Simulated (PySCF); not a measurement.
This PySCF input asks for the NMR shieldings of SMILES F[C@@H]1CCB(Br)C1, C₄H₇BBrF; the geometry comes from GFN2-xTB.

```python
import basis_set_exchange as bse
import numpy as np
from pyscf import gto, dft
from pyscf.prop import nmr

atoms = """
F     1.674851    0.433402   -1.196254
C     0.618980   -0.432741   -0.958965
C    -0.688702    0.362012   -0.972485
C    -0.808454    0.997414    0.425565
B    -0.014740    0.014392    1.371199
Br   -0.000909    0.044582    3.233055
C     0.766997   -1.012385    0.455655
H     0.675629   -1.182778   -1.754939
H    -1.513690   -0.330336   -1.143885
H    -0.682278    1.098907   -1.774326
H    -1.847633    1.198449    0.691086
H    -0.309519    1.972880    0.421220
H     0.306771   -2.003959    0.485288
H     1.822020   -1.160313    0.695621
"""
names = dict.fromkeys(["F", "C", "B", "Br", "H"], "pcSseg-1")
basis = {el: gto.basis.parse(bse.get_basis(n, elements=[el], fmt="nwchem")) for el, n in names.items()}
mol = gto.M(atom=atoms, basis=basis, charge=0, verbose=0)
mf = dft.RKS(mol, xc="PBE0")
mf.grids.level = 2
mf.grids.alignment = dft.numint.BLKSIZE   # the property module wants whole blocks of grid points
mf.conv_tol = 1e-9
mf.kernel()

calc = nmr.RKS(mf)   # GIAO
C = mf.mo_coeff
Co = C[:, mf.mo_occ > 0]
resp = mf.gen_response(singlet=True, hermi=2)
def vind(x):   # induced exchange potential for any number of trial vectors
    d = np.einsum("pi,xij,qj->xpq", C, 2 * x.reshape(-1, C.shape[1], Co.shape[1]), Co, optimize=True)
    return np.einsum("xpq,pi,qj->xij", resp(d - d.transpose(0, 2, 1)), C, Co, optimize=True).ravel()
mo1, _ = nmr.rhf.solve_mo1(calc, with_cphf=vind)
sigma = calc.kernel(mo1)
for i, s in enumerate(sigma):   # ppm
    print("%2d %-2s %9.2f" % (i, mol.atom_pure_symbol(i), np.trace(s) / 3))
```

Q: What does it print?

A: 
```
 0 F     370.53
 1 C      86.56
 2 C     148.41
 3 C     155.63
 4 B       9.25
 5 Br   2188.30
 6 C     144.38
 7 H      26.16
 8 H      29.97
 9 H      29.17
10 H      29.99
11 H      29.85
12 H      30.20
13 H      29.60
```

These numbers come from an equivalent density-fitted implementation of the same equations, which agrees with the script to about 0.01 ppm for H and up to a few tenths of a ppm for heavy atoms, so last digits may differ.

Relativistic effects, spin–orbit coupling among them, are left out; they matter for Br and for the light atoms bonded to it.

Size and cost of the density-fitted run: 178 basis functions, 28 s wall time on 1 thread of an Arm Neoverse V2, shared host; peak memory 0.77 GiB.
